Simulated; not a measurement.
Removal energies from the hassium ion Hs4+, [Rn] 5f14 6d4, by Delta-SCF beside the eigenvalue of the level emptied. Calculated with a radial shooting solver on a logarithmic mesh with Libxc functionals: scalar-relativistic Kohn-Sham, PBEsol, spin-polarised, spherical densities, finite nucleus; Fermi nuclear charge, rms radius of each element as measured or else 0.836 A^(1/3) + 0.57 fm. Open shells are filled with parallel spins first.

removed from              final configuration  Delta-SCF (eV)  -eigenvalue (eV)
6d                              [Rn] 5f14 6d3          51.636            45.575
6p                          [Hg] 5f14 6p5 6d4          95.524            88.174
5f                              [Rn] 5f13 6d4          95.844            85.600
6s            [Xe] 4f14 5d10 5f14 6s1 6p6 6d4          155.43            146.92

Run times: 5 timed runs behind this took 0.5 to 0.55 s of wall time each (median 0.5 s), on one thread (processor not recorded).
